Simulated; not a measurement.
Species: Lr17+. Configuration: [Hg] 5f6.

All-electron calculation, scalar-relativistic Kohn-Sham, PBEsol, spin-polarised, spherical densities, finite nucleus; open shells are filled with parallel spins first (spin-orbit coupling, left out, can overturn this in heavy ions); Fermi nuclear charge, rms radius 5.95 fm (estimated from 0.836 A^(1/3) + 0.57 fm). Program: a radial shooting solver on a logarithmic mesh with Libxc functionals.

Energy parts (eV):
total: -1017486.18
kinetic: 1265265.86
electron-nucleus: -2608219.71
Hartree: 340684.50
exchange-correlation: -15216.83

Orbitals (lengths in bohr, moments of r in powers of bohr; r(90%) holds 90 % of the orbital's charge):
[
 {"orbital": "1s up", "occ.": "1", "eigenvalue (eV)": "-154061.3", "r(90%)": "0.0215", "<r>": "0.01143", "<r^4>": "1.045e-07", "<r^2>": "0.0001869"},
 {"orbital": "1s down", "occ.": "1", "eigenvalue (eV)": "-154061.3", "r(90%)": "0.0215", "<r>": "0.01143", "<r^4>": "1.045e-07", "<r^2>": "0.0001869"},
 {"orbital": "2s up", "occ.": "1", "eigenvalue (eV)": "-30435.89", "r(90%)": "0.0754", "<r>": "0.04792", "<r^4>": "0.00001346", "<r^2>": "0.002749"},
 {"orbital": "2s down", "occ.": "1", "eigenvalue (eV)": "-30435.82", "r(90%)": "0.0754", "<r>": "0.04792", "<r^4>": "0.00001346", "<r^2>": "0.002749"},
 {"orbital": "2p up", "occ.": "3", "eigenvalue (eV)": "-24188.07", "r(90%)": "0.0761", "<r>": "0.04634", "<r^4>": "0.00001404", "<r^2>": "0.002641"},
 {"orbital": "2p down", "occ.": "3", "eigenvalue (eV)": "-24188.00", "r(90%)": "0.0761", "<r>": "0.04634", "<r^4>": "0.00001404", "<r^2>": "0.002641"},
 {"orbital": "3s up", "occ.": "1", "eigenvalue (eV)": "-8219.283", "r(90%)": "0.183", "<r>": "0.1241", "<r^4>": "0.0004736", "<r^2>": "0.01769"},
 {"orbital": "3s down", "occ.": "1", "eigenvalue (eV)": "-8217.794", "r(90%)": "0.183", "<r>": "0.1241", "<r^4>": "0.0004735", "<r^2>": "0.01768"},
 {"orbital": "3p up", "occ.": "3", "eigenvalue (eV)": "-6527.563", "r(90%)": "0.196", "<r>": "0.1312", "<r^4>": "0.0006257", "<r^2>": "0.02000"},
 {"orbital": "3p down", "occ.": "3", "eigenvalue (eV)": "-6525.964", "r(90%)": "0.196", "<r>": "0.1312", "<r^4>": "0.0006256", "<r^2>": "0.01999"},
 {"orbital": "3d up", "occ.": "5", "eigenvalue (eV)": "-5309.791", "r(90%)": "0.186", "<r>": "0.1201", "<r^4>": "0.0004928", "<r^2>": "0.01685"},
 {"orbital": "3d down", "occ.": "5", "eigenvalue (eV)": "-5308.500", "r(90%)": "0.186", "<r>": "0.1201", "<r^4>": "0.0004926", "<r^2>": "0.01685"},
 {"orbital": "4s up", "occ.": "1", "eigenvalue (eV)": "-2485.049", "r(90%)": "0.380", "<r>": "0.2657", "<r^4>": "0.009037", "<r^2>": "0.07965"},
 {"orbital": "4s down", "occ.": "1", "eigenvalue (eV)": "-2484.078", "r(90%)": "0.380", "<r>": "0.2657", "<r^4>": "0.009036", "<r^2>": "0.07965"},
 {"orbital": "4p up", "occ.": "3", "eigenvalue (eV)": "-1934.349", "r(90%)": "0.420", "<r>": "0.2914", "<r^4>": "0.01344", "<r^2>": "0.09639"},
 {"orbital": "4p down", "occ.": "3", "eigenvalue (eV)": "-1933.498", "r(90%)": "0.420", "<r>": "0.2914", "<r^4>": "0.01343", "<r^2>": "0.09636"},
 {"orbital": "4d up", "occ.": "5", "eigenvalue (eV)": "-1470.078", "r(90%)": "0.443", "<r>": "0.3007", "<r^4>": "0.01638", "<r^2>": "0.1039"},
 {"orbital": "4d down", "occ.": "5", "eigenvalue (eV)": "-1469.111", "r(90%)": "0.443", "<r>": "0.3006", "<r^4>": "0.01633", "<r^2>": "0.1038"},
 {"orbital": "4f up", "occ.": "7", "eigenvalue (eV)": "-1010.749", "r(90%)": "0.441", "<r>": "0.2887", "<r^4>": "0.01590", "<r^2>": "0.09649"},
 {"orbital": "4f down", "occ.": "7", "eigenvalue (eV)": "-1009.287", "r(90%)": "0.441", "<r>": "0.2886", "<r^4>": "0.01583", "<r^2>": "0.09637"},
 {"orbital": "5s up", "occ.": "1", "eigenvalue (eV)": "-847.8343", "r(90%)": "0.746", "<r>": "0.5308", "<r^4>": "0.1368", "<r^2>": "0.3146"},
 {"orbital": "5s down", "occ.": "1", "eigenvalue (eV)": "-843.5143", "r(90%)": "0.744", "<r>": "0.5296", "<r^4>": "0.1357", "<r^2>": "0.3133"},
 {"orbital": "5p up", "occ.": "3", "eigenvalue (eV)": "-666.0771", "r(90%)": "0.846", "<r>": "0.5994", "<r^4>": "0.2256", "<r^2>": "0.4022"},
 {"orbital": "5p down", "occ.": "3", "eigenvalue (eV)": "-660.8317", "r(90%)": "0.845", "<r>": "0.5981", "<r^4>": "0.2240", "<r^2>": "0.4006"},
 {"orbital": "5d up", "occ.": "5", "eigenvalue (eV)": "-499.2819", "r(90%)": "0.961", "<r>": "0.6711", "<r^4>": "0.3688", "<r^2>": "0.5076"},
 {"orbital": "5d down", "occ.": "5", "eigenvalue (eV)": "-493.5152", "r(90%)": "0.960", "<r>": "0.6700", "<r^4>": "0.3676", "<r^2>": "0.5062"},
 {"orbital": "5f up", "occ.": "6", "eigenvalue (eV)": "-338.6783", "r(90%)": "1.14", "<r>": "0.7794", "<r^4>": "0.7242", "<r^2>": "0.6925"},
 {"orbital": "5f down", "occ.": "0", "eigenvalue (eV)": "-332.7451", "r(90%)": "1.15", "<r>": "0.7803", "<r^4>": "0.7340", "<r^2>": "0.6951"},
 {"orbital": "6s up", "occ.": "1", "eigenvalue (eV)": "-374.5716", "r(90%)": "1.39", "<r>": "1.007", "<r^4>": "1.688", "<r^2>": "1.122"},
 {"orbital": "6s down", "occ.": "1", "eigenvalue (eV)": "-369.4385", "r(90%)": "1.40", "<r>": "1.012", "<r^4>": "1.722", "<r^2>": "1.133"},
 {"orbital": "6p up", "occ.": "0", "eigenvalue (eV)": "-312.0795", "r(90%)": "1.58", "<r>": "1.142", "<r^4>": "2.801", "<r^2>": "1.445"},
 {"orbital": "6p down", "occ.": "0", "eigenvalue (eV)": "-307.8692", "r(90%)": "1.59", "<r>": "1.150", "<r^4>": "2.878", "<r^2>": "1.465"},
 {"orbital": "6d up", "occ.": "0", "eigenvalue (eV)": "-250.2355", "r(90%)": "1.82", "<r>": "1.307", "<r^4>": "4.881", "<r^2>": "1.901"},
 {"orbital": "6d down", "occ.": "0", "eigenvalue (eV)": "-247.0724", "r(90%)": "1.84", "<r>": "1.319", "<r^4>": "5.044", "<r^2>": "1.934"},
 {"orbital": "7s up", "occ.": "0", "eigenvalue (eV)": "-213.5353", "r(90%)": "2.30", "<r>": "1.685", "<r^4>": "12.90", "<r^2>": "3.139"},
 {"orbital": "7s down", "occ.": "0", "eigenvalue (eV)": "-211.6463", "r(90%)": "2.31", "<r>": "1.694", "<r^4>": "13.19", "<r^2>": "3.173"}
]

The highest occupied level is 5f up at -338.68 eV. Summed over all electrons, <r^2> = 17.99 bohr^2, which gives a Langevin (diamagnetic) susceptibility term of -14.2 x 10^-6 cm^3/mol.

Cost: the calculation behind this needed 0.42 s (wall time) on one thread (processor not recorded).
